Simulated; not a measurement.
Db2+, 103 electrons, occupied as [Rn] 5f14 6d2 7s1 (the NIST ground configuration).

Method: scalar-relativistic Kohn-Sham, AM05, spin-unpolarised, spherical densities, finite nucleus; Fermi nuclear charge, rms radius 5.96 fm (estimated from 0.836 A^(1/3) + 0.57 fm); computed with a radial shooting solver on a logarithmic mesh with Libxc functionals.

Energy parts (hartree):
part                        energy
total                  -39429.8503
kinetic                 49610.7756
electron-nucleus      -102737.9907
Hartree                 14282.9373
exchange-correlation     -585.5725

Orbitals (lengths in bohr, moments of r in powers of bohr):
| orbital | occ. | eigenvalue (hartree) | <r> |
|---|---|---|---|
| 1s | 2 | -5936.409 | 0.01106 |
| 2s | 2 | -1172.192 | 0.04637 |
| 2p | 6 | -919.2462 | 0.04522 |
| 3s | 2 | -308.5668 | 0.1203 |
| 3p | 6 | -240.3384 | 0.1279 |
| 3d | 10 | -192.9685 | 0.1173 |
| 4s | 2 | -85.04519 | 0.2574 |
| 4p | 6 | -62.89179 | 0.2837 |
| 4d | 10 | -44.84800 | 0.2928 |
| 4f | 14 | -27.18983 | 0.2806 |
| 5s | 2 | -20.88610 | 0.5152 |
| 5p | 6 | -13.64701 | 0.5893 |
| 5d | 10 | -7.30101 | 0.6747 |
| 5f | 14 | -1.50987 | 0.8970 |
| 6s | 2 | -3.73192 | 1.109 |
| 6p | 6 | -1.99934 | 1.402 |
| 6d | 2 | -0.68680 | 2.154 |
| 7s | 1 | -0.75875 | 2.751 |

The highest occupied level is 6d at -18.689 eV. Summed over all electrons, <r^2> = 59.95 bohr^2, which gives a Langevin (diamagnetic) susceptibility term of -47.5 x 10^-6 cm^3/mol. The density falls to 0.001 e/bohr^3 at r = 4.10 bohr. The electron density at the nucleus is 2.13e+07 e/bohr^3 (large components only).

Run time: the calculation behind this took 0.14 s of wall time on one thread (processor not recorded).
